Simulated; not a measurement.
The gradient vanishes at this geometry of W(O)F3 (point group Cs).

```xyz
5

W     -0.1254    -0.0553     0.1922
O      1.2478     0.7629    -0.8262
F      1.2957    -1.2169     0.6049
F     -1.5706    -1.1658    -0.0102
F     -0.8475     1.6750     0.0393
```
Charge 0, spin multiplicity 4.

A frequency calculation with PBE0/def2-TZVP with def2 ECPs, unrestricted as run follows. What does it show?

Minimum. Modes (cm⁻¹): 73, 136, 170, 185, 207, 644, 666, 711, 727. At this level the state lies 82.5 kcal/mol above the end found at multiplicity 2. At this point <S²> = 3.76. Spin–orbit coupling is left out, which matters for heavy atoms.
